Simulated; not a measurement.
Polarisabilities and homonuclear dispersion coefficients (atomic units). Level of theory: scalar-relativistic Kohn-Sham, LDA (Slater exchange, VWN5 correlation), spin-polarised, spherical densities, finite nucleus; open shells are filled with parallel spins first (spin-orbit coupling, left out, can overturn this in heavy ions); Fermi nuclear charge, rms radius of each element as measured or else 0.836 A^(1/3) + 0.57 fm (a radial shooting solver on a logarithmic mesh with Libxc functionals). Response by self-consistent Sternheimer equations with the Hartree and adiabatic LDA kernel, the relativistic mass of each level held fixed and spin-orbit coupling left out. For heavy and open-shell atoms this level of theory can miss by tens of per cent. "Uncoupled" leaves out the induced potential. Quadrupole and octupole values are given only where no p, d or f shell is open.

species      configuration  alpha1 (bohr^3)  alpha1, uncoupled  alpha2 (bohr^5)  alpha3 (bohr^7)     C6      C8  recommended alpha1
Sc3+                  [Ar]            2.162              3.429            3.641            12.95  5.730   56.57                   -
Xe+      [Kr] 4d10 5s2 5p5            18.19              30.26                -                -  158.3       -                   -
Sn       [Kr] 4d10 5s2 5p2            59.33              87.50                -                -  640.9       -            53 +/- 6
Am+           [Rn] 5f7 7s1            56.28              104.4                -                -      -       -                   -
Nb            [Kr] 4d4 5s1            88.00              156.0                -                -  973.8       -            98 +/- 8
Ag           [Kr] 4d10 5s1            44.73              71.93            401.1             7387  353.5   16780            55 +/- 8
Mo+               [Kr] 4d5            22.30              32.25                -                -  145.9       -                   -
Ca                [Ar] 4s2            146.5              271.8             3205            70890   1953  215800         160.8 +/- 4

Recommended values: Schwerdtfeger and Nagle, table of static dipole polarisabilities (2023 update), measured or computed.

Run times: 8 timed runs behind this needed 0.66 to 3.8 s of wall time each (median 2 s), on one thread (processor not recorded).
